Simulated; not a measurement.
Two isomers of C3H10AlN: A = `CC[N](C)[AlH2]`, B = `C[CH2][AlH][CH2]N`.

Gas-phase electronic energies from the program, PBE0-D4/def2-TZVP geometries. CBS: MP2 limit from def2 TZ/QZ plus the TZ coupled-cluster correction, frozen cores. DFT in def2-TZVPP. One conformer a species, not always the lowest.

A:

Z-matrix (Å, degrees):
```
C
C 1 1.512
H 1 1.093 2 111.6
H 1 1.092 2 110.0 3 -119.7
H 1 1.093 2 111.6 3 120.6
N 2 1.446 1 114.3 3 -60.3
H 2 1.102 1 109.1 3 177.1
H 2 1.102 1 109.1 3 62.3
Al 6 1.778 2 129.2 1 0.1
C 6 1.447 2 111.1 1 -179.9
H 9 1.585 6 114.7 2 180.0
H 9 1.582 6 122.1 2 -0.0
H 10 1.099 6 111.5 2 -59.9
H 10 1.099 6 111.5 2 59.8
H 10 1.092 6 110.8 2 180.0
```

B:

Z-matrix (Å, degrees):
```
C
C 1 1.528
H 1 1.095 2 111.6
H 1 1.093 2 111.5 3 -119.8
H 1 1.094 2 112.2 3 119.7
Al 2 1.962 1 118.6 3 60.6
H 2 1.100 1 109.9 3 -177.0
H 2 1.099 1 110.4 3 -63.1
C 6 1.969 2 124.5 1 7.1
H 6 1.596 2 118.5 1 -172.2
N 9 1.462 6 114.8 2 15.2
H 9 1.106 6 109.2 2 -115.1
H 9 1.100 6 104.4 2 133.9
H 11 1.013 9 111.7 6 -176.1
H 11 1.010 9 111.6 6 -56.5
```

(1) Which isomer does CCSD(T)/CBS put lower? Give the gap. (Best estimate.)

(2) Give E(B) − E(A) in kcal/mol with B2PLYP, PBE0-D4, CCSD(T)/def2-SVP, HF/def2-TZVPP, BLYP-D4, ωB97M-V, CCSD(T)/def2-TZVPP. (Estimate.)

(3) Does the order hold for the free energy at 298.15 K (harmonic terms from PBE0-D4)? (Estimate.)

Largest T1 diagnostic: 0.012.

Answers

(1) The calculation gave: A, by 16.0 kcal/mol.

(2) The program gave: B2PLYP 16.3, PBE0-D4 14.9, CCSD(T)/def2-SVP 21.6, HF/def2-TZVPP 17.2, BLYP-D4 16.7, ωB97M-V 15.2, CCSD(T)/def2-TZVPP 17.1. None reverses the order clearly.

(3) Computed: Yes: G(B) − G(A) = +15.0 kcal/mol, for one conformer each.

Leaving LDA and LC-ωPBE aside and taking each functional with its dispersion term where it has one, the values, not all of them listed here, spread over 4.0 kcal/mol, from HSE06-D4 to B97M-V. LDA lies +4.1 kcal/mol from PBE without D4. At CCSD(T), def2-SVP lies +5.6 kcal/mol from the extrapolated value and def2-TZVPP +1.1 kcal/mol.

Wall-clock times of runs on species here (15 atoms): BLYP-D4/def2-TZVPP single point (2 runs), 2 to 3 s each; PBE0-D4/def2-TZVPP single point (2 runs), 2.8 to 3.9 s each; CCSD(T)/def2-SVP single point (2 runs), 6 to 10 s each; B97M-V/def2-TZVPP single point (2 runs), 7.5 to 12 s each; PBE0-D4/def2-TZVP relaxation (2 runs), 28 to 58 s each; CCSD(T)/def2-TZVPP single point (2 runs), 8.3 to 16 min each. They ran on 4 threads of Arm Neoverse V1 (where recorded). Some hosts were shared, and the program was a development build.
